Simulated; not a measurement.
Ra+, configuration [Rn] 7s1. Calculated with a radial shooting solver on a logarithmic mesh with Libxc functionals: scalar-relativistic Kohn-Sham, r2SCAN, spin-polarised, spherical densities, finite nucleus; open shells are filled with parallel spins first (spin-orbit coupling, left out, can overturn this in heavy ions); meta-GGA in the generalised Kohn-Sham scheme; Fermi nuclear charge, rms radius 5.7211 fm.

X-ray form factor f0, the Fourier transform of the density (f0(0) = 87):

sin(theta)/lambda (1/angstrom),f0 (electrons)
0.05,85.621
0.1,82.241
0.15,78.063
0.2,73.738
0.25,69.557
0.3,65.670
0.4,58.860
0.5,53.030
0.6,47.917
0.8,39.608
1,33.347
1.25,27.256
1.5,22.495
2,16.523

Run time: the run behind this took 0.27 s (wall time) on one thread (processor not recorded).
